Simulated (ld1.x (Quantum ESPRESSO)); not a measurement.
**How hard is this Cu (Z = 29) PAW potential?**

ld1.x (Quantum ESPRESSO) 7.5 input, shortened:

```
&input
   title='Cu', zed=29., rel=1, dft='BLYP', iswitch=3,
   config='[Ar] 3d10 4s0.5 4p0'
 /
 &inputp
   pseudotype=3, lpaw=.true., tm=.true., lloc=-2, rcloc=1.15,
   nlcc=.true., new_core_ps=.true.,
   which_augfun='PSQ', rmatch_augfun_nc=.true.
 /
6
3S  1  0   2.00   0.00  1.15  1.40  0.0
4S  2  0   0.50   0.00  1.15  1.40  0.0
3P  2  1   6.00   0.00  1.05  1.25  0.0
4P  3  1   0.00   0.00  1.05  1.25  0.0
3D  3  2  10.00   0.00  1.75  1.85  0.0
3D  3  2   0.00   0.90  1.75  1.85  0.0
 &test
   configts(1)='3s2 3p6 3d10 4s0.5 4p0'
 /
```

The pseudo-atom Hamiltonian at the reference potential is diagonalised in spherical Bessel functions j_l(qr) that vanish at 20 bohr, with q² up to the cutoff. All-electron valence levels (Ry): 3s -8.7190, 4s -0.6046, 3p -5.5982, 4p -0.2585, 3d -0.6723.

Question: How do the lowest levels (Ry) of each channel move with the cutoff, and are there ghosts?

Answer:

```tsv
cutoff (Ry)	s #1	s #2	s #3	p #1	p #2	p #3	d #1	d #2	f #1	f #2	Σ f·Δε (mRy)
8	-8.0802	-0.4417	-0.0844	-3.0568	-0.1681	-0.0219	-0.3142	-0.0285	0.0328	0.1463	20189.0
15	-8.5985	-0.4963	-0.0928	-4.8354	-0.2091	-0.0345	-0.6044	-0.0337	0.0328	0.1463	5551.3
21	-8.6983	-0.5254	-0.0970	-5.2789	-0.2217	-0.0377	-0.6613	-0.0345	0.0328	0.1463	2106.8
35	-8.7183	-0.5760	-0.1042	-5.5700	-0.2356	-0.0410	-0.6720	-0.0352	0.0328	0.1463	188.4
50	-8.7188	-0.6034	-0.1080	-5.5961	-0.2439	-0.0429	-0.6723	-0.0356	0.0328	0.1463	14.4
70	-8.7190	-0.6042	-0.1081	-5.5973	-0.2557	-0.0456	-0.6723	-0.0356	0.0328	0.1463	5.9
90	-8.7190	-0.6045	-0.1082	-5.5980	-0.2582	-0.0461	-0.6723	-0.0357	0.0328	0.1463	1.2
120	-8.7190	-0.6046	-0.1082	-5.5981	-0.2584	-0.0461	-0.6723	-0.0357	0.0328	0.1463	0.5
400	-8.7190	-0.6046	-0.1082	-5.5982	-0.2585	-0.0462	-0.6723	-0.0357	0.0328	0.1463	0.0
```

Result: no extra level below or beside the all-electron valence levels (s, p, d, f tested); 10 mRy is reached at 55 Ry and 1 mRy at 100 Ry.

Test run stopped at test 6 of 7 (negative rho), 2 before it not solved.

Time and hardware: the calculation behind this needed 6 s of wall time on one thread (processor not recorded).
